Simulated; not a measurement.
Reactions of ClH₃O₃Ti, SMILES `[OH][Ti]([OH])([OH])[Cl]`.

Computed with an electronic-structure code on PBE0-D4/def2-TZVP structures; ΔE is electronic, products minus reactants. CCSD(T)/CBS adds triple-zeta CCSD(T) − MP2 to the extrapolated MP2 energy (def2 sets, frozen cores). This one scheme is used for every species. Double bonds are as drawn, so ΔE can hold a change between cis and trans. DFT in def2-TZVPP. Elements past krypton have def2 core potentials. For Br, Ti, Y, Zr outer-core shells are correlated without core-valence functions, which leaves a few kJ/mol of doubt a bond. Scalar relativity is left out up to krypton. One conformer a species, not always the lowest.

```
                                                                                                       reaction  B2PLYP (kJ/mol)  HF/CBS(def2) (kJ/mol)  CCSD/CBS(def2) (kJ/mol)  r2SCAN-D4 (kJ/mol)  CCSD(T)/CBS(def2) (kJ/mol)
              `[OH][Ti]([OH])([OH])[Cl]` + `[OH][Y]([OH])[F]` → `[OH][Ti]([OH])([F])[Cl]` + `[OH][Y]([OH])[OH]`               11                     12                       15                  12                          15
      `[OH][Ti]([OH])([OH])[Cl]` + `C[CH2][Al]([Cl])[Br]` → `[OH][Ti]([OH])([OH])[Br]` + `C[CH2][Al]([Cl])[Cl]`               -5                     -1                       -2                  -3                          -3
                                            `[OH][Ti]([OH])([OH])[Cl]` + H₂O → `[OH][Ti]([OH])([OH])[OH]` + HCl               37                     37                       36                  39                          39
                                           `[OH][Ti]([OH])([OH])[Cl]` + NH₃ → `[NH2][Ti]([OH])([OH])[OH]` + HCl               98                    100                       89                 101                          91
                                            `[OH][Ti]([OH])([OH])[Cl]` + HBr → `[OH][Ti]([OH])([OH])[Br]` + HCl               -3                      0                       -4                  -2                          -5
                     `[OH][Ti]([OH])([OH])[Cl]` + `N/C=C/[SiH3]` → `[NH2][Ti]([OH])([OH])[Cl]` + `O/C=C/[SiH3]`               70                     71                       66                  72                          64
                                            `[OH][Ti]([OH])([OH])[Cl]` + HCl → `[OH][Ti]([OH])([Cl])[Cl]` + H₂O              -31                    -27                      -29                 -31                         -33
`[OH][Ti]([OH])([OH])[Cl]` + `[F][Zr]([SH])([Cl])[Cl]` → `[OH][Ti]([OH])([OH])[SH]` + `[F][Zr]([Cl])([Cl])[Cl]`               -6                     -4                       -5                  -5                          -6
                     `[OH][Ti]([OH])([OH])[Cl]` + `OC([SiH3])Br` → `[OH][Ti]([OH])([OH])[OH]` + `[SiH3]C(Cl)Br`               33                     40                       23                  38                          25
                                             `[OH][Ti]([OH])([OH])[Cl]` + H–F → `[OH][Ti]([OH])([F])[Cl]` + H₂O              -48                    -53                      -42                 -51                         -41
```

Largest T1 diagnostic: 0.025, for `[OH][Ti]([OH])([OH])[SH]`.

Wall times of runs on species here (2 to 11 atoms): PBE0-D4/def2-TZVPP single point (23 runs), 0.15 to 8 s each on 2 to 8 threads; r2SCAN-D4/def2-TZVPP single point (23 runs), 0.45 to 11 s each on 2 to 8 threads; PBE0-D4/def2-TZVP relaxation (23 runs), 0.65 s to 2.2 min each on 2 to 8 threads, plus one NVIDIA H100 GPU for one of the runs; PBE0-D4/def2-TZVP vibrational analysis (22 runs), 0.8 s to 5.9 min each on 2 to 8 threads, plus one NVIDIA H100 GPU for one of the runs; CCSD(T)/def2-TZVPP single point (23 runs), 0.25 s to 7.7 min each on 2 to 8 threads, plus one NVIDIA H100 GPU for one of the runs. They ran on various AMD EPYC, Arm Neoverse and Intel Xeon processors (where recorded). Some hosts and some GPUs were shared, so the times are rough. The program was a development build.
